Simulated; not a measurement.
**Worked example: the barrier**

An elementary step of C$_{2}$H$_{9}$AlO, singlet (C₂H₇AlO ([CH3][Al]([CH3])[OH]) + H₂ → CH₅AlO ([CH3][AlH][OH]) + CH₄; bonds formed: Al1–H6, C2–H5; bonds broken: Al1–C2, H5–H6). “Start” is the structure reached by relaxing down from the saddle towards the reactants; PBE0-D4/def2-TZVP structures. The saddle:

Al1  (0.223, -0.511, 0.253)
C2  (0.527, 1.508, -0.341)
C3  (-1.539, -1.130, -0.258)
O4  (1.610, -1.473, 0.051)
H5  (0.378, 0.952, 1.030)
H6  (0.211, 0.279, 1.828)
H7  (-0.408, 2.027, -0.558)
H8  (0.949, 1.146, -1.290)
H9  (1.254, 2.227, 0.044)
H10  (-1.746, -2.125, 0.144)
H11  (-2.319, -0.454, 0.101)
H12  (-1.630, -1.193, -1.347)
H13  (2.491, -1.253, 0.344)
(Å)

Program: an electronic-structure code. Basis: def2-TZVPP and def2-QZVPP. Cores are frozen in the correlated methods.

Energies in eV:

| quantity | saddle | start |
| --- | --- | --- |
| Hartree–Fock, triple zeta (X = 3) | -10824.84670 | -10826.65357 |
| Hartree–Fock, quadruple zeta (X = 4) | -10825.27642 | -10827.07830 |
| MP2 correlation, X = 3 | -19.91839 | -19.53988 |
| MP2 correlation, X = 4 | -21.28948 | -20.90583 |
| CCSD(T) correlation, X = 3 | -21.82320 | -21.44451 |

**Question.** Work out the barrier at the basis limit: extrapolate Hartree–Fock as E(X) = E∞ + A exp(−7.88 √X) and the MP2 correlation as E(X) = E∞ + B X^−2.97 (the exponents that Neese and Valeev fitted for def2-TZVPP and QZVPP), then add CCSD(T) − MP2 in triple zeta.

**Answer.** Each step is linear, so take the differences first (saddle − start): Hartree–Fock 1.80687 (X = 3) and 1.80188 (X = 4); MP2 correlation -0.37851 and -0.38365; CCSD(T) correlation -0.37869.
Two points give E∞ = E(4) + w [E(4) − E(3)], with w = 1/(exp(7.88 (2 − √3)) − 1) = 0.1377 for Hartree–Fock and w = 1/((4/3)^2.97 − 1) = 0.7407 for the correlation.
Hartree–Fock: 1.80188 + 0.1377 × (-0.00499) = 1.8012 eV.
MP2 correlation: -0.38365 + 0.7407 × (-0.00514) = -0.3875 eV.
CCSD(T) − MP2: -0.37869 − (-0.37851) = -0.0002 eV.
Sum: 1.8012 + (-0.3875) + (-0.0002) = 1.4135 eV, or 32.60 kcal/mol. Plain CCSD(T) in triple zeta gives 1.4282 eV, so the larger basis shifts the result by -0.0147 eV.

No T1 diagnostic of these runs exceeds 0.011.

Labels in which every atom is bracketed show which atoms are joined, not bond orders.

For scale, one of the runs: CCSD(T)/def2-TZVPP, 261 basis functions, launched by `dft run in.yaml --threads 3 --pin off --events-out ev --progress --plain --max-ram 6092MiB`. The run took 3.3 min on 3 CPU threads of an Intel Xeon (shared host), with 2.5 GiB of host memory at its peak.
